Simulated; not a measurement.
Reactions of `C[B](Cl)[GeH3]`.

Program: an electronic-structure code. Geometries: PBE0-D4/def2-TZVP. ΔE: electronic, gas phase. CBS: MP2 limit from def2 TZ/QZ plus the TZ coupled-cluster correction, frozen cores. This one scheme is used for every species. Functionals use def2-TZVPP. Open shells (•) are unrestricted, without spin–orbit coupling. For Ge outer-core shells are correlated without core-valence functions, which leaves a few kJ/mol of doubt a bond. Scalar relativity is left out up to krypton. One conformer a species, not always the lowest.

```csv
reaction,CCSD(T)/CBS(def2) (kcal/mol)
`C[B](Cl)[GeH3]` + `OBF` → `FB[O][GeH3]` + `CBCl`,?
`C[B](Cl)[GeH3]` + HCl → `CB(Cl)Cl` + GeH₄,-22.7
`C[B](Cl)[GeH3]` + HCl → `Cl[B](Cl)[GeH3]` + CH₄,?
`C[B](Cl)[GeH3]` + `[AlH3]` → `C[B]([AlH2])[GeH3]` + HCl,29.5
`C[B](Cl)[GeH3]` + CH₄ → `C[B](C)[GeH3]` + HCl,?
`C[B](Cl)[GeH3]` + NH₃ → `CB(N)Cl` + GeH₄,-32.4
`C[B](Cl)[GeH3]` + `CC[SiH3]` → `[SiH3]C[CH2][GeH3]` + `CBCl`,2.1
`C[B](Cl)[GeH3]` → `C[B]Cl`• + `[GeH3]`•,85.1
`C[B](Cl)[GeH3]` + ethanol → `CCOB(C)Cl` + GeH₄,-37.4
`C[B](Cl)[GeH3]` + H–F → `F[B](Cl)[GeH3]` + CH₄,-31.3
```

Task: Fill in the missing values. (Estimate.)

Result: Computed: `C[B](Cl)[GeH3]` + `OBF` → `FB[O][GeH3]` + `CBCl`: -7.3 kcal/mol; `C[B](Cl)[GeH3]` + HCl → `Cl[B](Cl)[GeH3]` + CH₄: -19.9 kcal/mol; `C[B](Cl)[GeH3]` + CH₄ → `C[B](C)[GeH3]` + HCl: +23.6 kcal/mol.

Largest T1 diagnostic: 0.014, for `C[B]Cl`•.

Wall times of runs on species here (2 to 14 atoms): PBE0-D4/def2-TZVPP single point (22 runs), 0.15 to 3.7 s each on 2 to 4 threads, plus one NVIDIA H100 GPU for 2 of the runs; PBE0-D4/def2-TZVP vibrational analysis (19 runs), 1.2 s to 2.8 min each on 2 to 4 threads. They ran on various AMD EPYC and Arm Neoverse processors (where recorded). Some hosts and some GPUs were shared, and the program was a development build.
